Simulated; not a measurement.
The numbers below are computed, except where a source is named.
Fractional charge and spin in the 6p shell of einsteinium: the spin-up occupation runs from 2 to 3 and the spin-down occupation from 2 to 3; the fullest corner is Es, [Hg] 5f(up 5.5, down 5.5) 7s2 6p(up 3, down 3). Level of theory: scalar-relativistic Kohn-Sham, r2SCAN, spin-polarised, spherical densities, finite nucleus; meta-GGA in the generalised Kohn-Sham scheme; Fermi nuclear charge, rms radius of each element as measured or else 0.836 A^(1/3) + 0.57 fm (a radial shooting solver on a logarithmic mesh with Libxc functionals). Energy (eV) minus the two flat planes that join the four corners (they meet along the diagonal where the two added fractions sum to one electron); zero is where a piecewise linear energy would lie.

down \ up       2    2.25     2.5    2.75       3
2           0.000  -1.020  -1.353  -1.009   0.000
2.25       -1.020  -1.273  -0.854   0.227  -0.914
2.5        -1.353  -0.854   0.302  -0.767  -1.207
2.75       -1.009   0.227  -0.767  -1.135  -0.895
3           0.000  -0.914  -1.207  -0.895   0.000

Corners above the fullest one (they belong to Es+ and the next ion): (up 3, down 2) 30.126 eV, (up 2, down 3) 30.126 eV, (up 2, down 2) 71.734 eV. With half an added electron in each spin the energy lies 0.302 eV from the planes, and with half an added electron in spin up alone -1.353 eV. The planes are only a guide here: the flat-plane condition holds for ground states with one frontier orbital, while this shell lies below other occupied shells, so the corners above the fullest one are inner-hole states and not the ground states of those ions.

Run times: 15 timed runs behind this needed 0.27 to 0.34 s of wall time each (median 0.31 s), on one thread (processor not recorded).
